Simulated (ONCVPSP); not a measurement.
**protactinium: excitation energies, all-electron against ONCV**

ONCVPSP 4.0.1 input, shortened (lines: element, Z, core and valence counts, functional; n l f; lmax; l rc ep ncon nbas qcut; lloc lpopt rc5 dvloc0; l nproj debl; icmod fcfact rcfact), revPBE, scalar-relativistic:

```
  Pa 91.00   12    7  -102130      upf
    1    0    2.00
    2    0    2.00
    2    1    6.00
    3    0    2.00
    3    1    6.00
    3    2   10.00
    4    0    2.00
    4    1    6.00
    4    2   10.00
    4    3   14.00
    5    0    2.00
    5    1    6.00
    5    2   10.00
    5    3    2.00
    6    0    2.00
    6    1    6.00
    6    2    1.00
    7    0    1.75
    7    1    0.25
    3
    0    2.74    0.00    4    7    5.20
    1    3.46    0.00    3    6    3.80
    2    2.00    0.00    5   10    9.20
    3    2.12    0.00    4    9    8.20
    4    5    1.52    1.00
    0    2    2.00
    1    2    3.10
    2    2    0.50
    3    1    1.90
    0    0.00    0.00
```

Energies are relative to the spin-unpolarised reference configuration 5d10 5f2 6s2 6p6 6d1 7s1.75 7p0.25; without spin polarisation the order of configurations can differ from experiment.

(1) Give the all-electron excitation energy and the error of the potential for: 5d10 5f2 6s2 6p6 6d1 7s2 7p0; 5d10 5f2 6s2 6p6 6d1 7s1 7p0; 5d10 5f2 6s2 6p6 6d1 7s0 7p0; 5d10 5f1 6s2 6p6 6d1 7s2 7p0.

Levels in the configuration 5d10 5f2 6s2 6p6 6d1 7s0 7p0:

```csv
level,all-electron (eV),pseudo (eV)
5d,-105.889,-105.951
5f,-15.015,-15.029
6s,-58.473,-58.497
6p,-35.154,-35.150
6d,-13.907,-13.906
```

Note: ghosts flagged at negative energy: s at -7.8 eV; GHOST(+) flagged for p at 49.0 eV. A true bound ghost makes a file unfit for plane-wave use.

Answers

(1)

| valence configuration | charge | ΔE all-electron (eV) | error AE − PS (meV) |
| --- | --- | --- | --- |
| 5d10 5f2 6s2 6p6 6d1 7s2 7p0 | 0 | -0.748 | +0.3 |
| 5d10 5f2 6s2 6p6 6d1 7s1 7p0 | +1 | 5.765 | -3.5 |
| 5d10 5f2 6s2 6p6 6d1 7s0 7p0 | +2 | 17.459 | -10 |
| 5d10 5f1 6s2 6p6 6d1 7s2 7p0 | +1 | 6.538 | +179 |

Run time: the ONCVPSP run behind this took 5.7 s (wall time) on one thread (processor not recorded).
